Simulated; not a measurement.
Results of a calculation; reference values are marked as such.
Q: Species: Lv. Configuration: [Rn] 5f14 6d10 7s2 7p4 (a chosen configuration; the ground configuration is not known). Level of theory: Dirac Kohn-Sham, PBEsol, spin-unpolarised, spherical densities, finite nucleus; open shells fill j = l - 1/2 first; Fermi nuclear charge, rms radius 6.12 fm (estimated from 0.836 A^(1/3) + 0.57 fm) (a radial shooting solver on a logarithmic mesh with Libxc functionals).

Spin-orbit splittings of the eigenvalues, e(l+1/2) - e(l-1/2), with zeta = 2 splitting/(2l+1) and mean radii in bohr:

shell  occ.  splitting (eV)  zeta (eV)  <r> j=l-1/2  <r> j=l+1/2
2p        6               ?          ?      0.02865      0.04281
3p        6            3239       2159      0.09194       0.1172
3d       10           526.4      210.6      0.09964       0.1063
4p        6           933.9      622.6       0.2096       0.2553
4d       10           144.4      57.78       0.2462       0.2580
4f       14           43.00      12.29       0.2369       0.2423
5p        6           274.8      183.2       0.4270       0.5147
5d       10           37.82      15.13       0.5397       0.5647
5f       14           8.532      2.438       0.6347       0.6496
6p        6           62.78      41.85       0.8904        1.108
6d       10           5.556      2.222        1.364        1.459
7p        4           6.164      4.109        2.368        3.433

Estimate the 2p splitting.

A: 13310 eV (zeta = 8874 eV).

The run behind this took 0.29 s on one thread (processor not recorded).
